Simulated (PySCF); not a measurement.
## `N[C@@]12C[C@@H]1[C@@H]2C(F)F`, C₅H₇F₂N

Geometry:
```json
{"atom": "N1", "x (Å)": "-1.011", "y (Å)": "1.565", "z (Å)": "-1.149"}
{"atom": "C2", "x (Å)": "-0.581", "y (Å)": "0.463", "z (Å)": "-0.401"}
{"atom": "C3", "x (Å)": "-1.389", "y (Å)": "-0.486", "z (Å)": "0.428"}
{"atom": "C4", "x (Å)": "-0.460", "y (Å)": "-0.998", "z (Å)": "-0.632"}
{"atom": "C5", "x (Å)": "0.764", "y (Å)": "-0.213", "z (Å)": "-0.241"}
{"atom": "C6", "x (Å)": "1.477", "y (Å)": "-0.388", "z (Å)": "1.075"}
{"atom": "F7", "x (Å)": "1.936", "y (Å)": "0.810", "z (Å)": "1.533"}
{"atom": "F8", "x (Å)": "2.583", "y (Å)": "-1.163", "z (Å)": "0.912"}
{"atom": "H9", "x (Å)": "-0.484", "y (Å)": "1.673", "z (Å)": "-2.008"}
{"atom": "H10", "x (Å)": "-0.964", "y (Å)": "2.427", "z (Å)": "-0.615"}
{"atom": "H11", "x (Å)": "-1.174", "y (Å)": "-0.629", "z (Å)": "1.478"}
{"atom": "H12", "x (Å)": "-2.447", "y (Å)": "-0.526", "z (Å)": "0.201"}
{"atom": "H13", "x (Å)": "-0.618", "y (Å)": "-1.672", "z (Å)": "-1.446"}
{"atom": "H14", "x (Å)": "1.483", "y (Å)": "-0.017", "z (Å)": "-1.035"}
{"atom": "H15", "x (Å)": "0.880", "y (Å)": "-0.840", "z (Å)": "1.878"}
```

Theory: GIAO CAM-B3LYP/pcSseg-1 magnetisability, rotational g tensor and spin-rotation constants, non-relativistic, gas phase in PySCF. Geometry: GFN2-xTB.

Problem. How diamagnetic is it, and how anisotropic?

Solution. Isotropic -1244 × 10⁻³⁰ J/T², or -74.9 × 10⁻⁶ cm³/mol; principal values -1350, -1217, -1166 × 10⁻³⁰ J/T², anisotropy 164 × 10⁻³⁰ J/T² (root of half the summed squared differences of the principal values). The susceptibility is in cgs units.

Problem. Split it along the inertial axes a, b, c into diamagnetic and paramagnetic parts about the centre of mass, with the quadrupole moment.

Solution. 
| axis | χ (10⁻⁶ cm³/mol) | diamagnetic (10⁻⁶ cm³/mol) | paramagnetic (10⁻⁶ cm³/mol) | summed x² of all electrons (Å²) | quadrupole Θ (D Å) |
| --- | --- | --- | --- | --- | --- |
| a | -79.5 | -408.9 | 329.4 | 182.0 | -10.30 |
| b | -71.1 | -925.6 | 854.5 | 60.3 | +3.15 |
| c | -74.2 | -1028.0 | 953.8 | 36.1 | +7.14 |

Anisotropies 2χaa − χbb − χcc = -13.8 and 2χbb − χaa − χcc = +11.5 × 10⁻⁶ cm³/mol. Θ is traceless in Buckingham's convention.

Problem. And the rotational g tensor?

Solution. 
| axis | rotational constant (GHz) | g | nuclear part | electronic part |
| --- | --- | --- | --- | --- |
| a | 3.7578 | +0.0038 | 0.5853 | -0.5815 |
| b | 1.3622 | -0.0091 | 0.5377 | -0.5468 |
| c | 1.2019 | -0.0076 | 0.5310 | -0.5386 |

Asymmetric top; isotopes 12C, 19F, 1H, 14N; no vibrational averaging.

Run time: the PySCF run behind this (15 atoms in its input) took 49 s of wall time on one thread of Arm Neoverse V1, with a peak memory of 0.79 GiB. The host was shared with other jobs, which can slow a run.
